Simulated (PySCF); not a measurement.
hydrogen bromide (HBr), singlet, at a GFN2-xTB geometry; B3LYP/def2-SVPD, TDA run with PySCF.

This input is right and runs as meant.

Here is a job for PySCF.
```python
from pyscf import gto, scf, dft, tdscf

mol = gto.Mole()
mol.atom = '''
    Br   -0.000000   -0.000000   -0.038933
    H     0.000000    0.000000    1.362660
'''
mol.basis = 'def2-svpd'
mol.charge = 0
mol.spin = 0
mol.verbose = 3
mol.build()

mf = dft.RKS(mol)
mf.xc = 'b3lyp'
mf.kernel()
td = mf.TDA()
td.nstates = 5
td.kernel()
td.analyze()
```

It converges to -2574.47904 Eh.

Edit:
```diff
 td.nstates = 5
+td.analyze()
 td.kernel()
-td.analyze()
```

Predict the outcome of the edited job.

td.analyze() was called ahead of td.kernel(). The run stops with an error: `TypeError: unsupported operand type(s) for *: 'NoneType' and 'float'`.

Edit:
```diff
 '''
-mol.basis = 'def2-svpd'
+mol.basis = 'sto-3g'
 mol.charge = 0
```

What happens when this is run?

A minimal basis was used for excited states. The run ends without an error and gives excitation energies of 9.62, 9.62, 18.09, 24.16, 46.76 eV, where the correct input gives 6.67, 6.67, 8.65, 8.65, 8.91 eV.

Edit:
```diff
 td.nstates = 5
+td.max_cycle = 1
 td.kernel()
```

What happens when this is run?

td.max_cycle is too small. The run doesn't converge: `TD-SCF states [0, 1, 2, 3, 4] not converged.`.
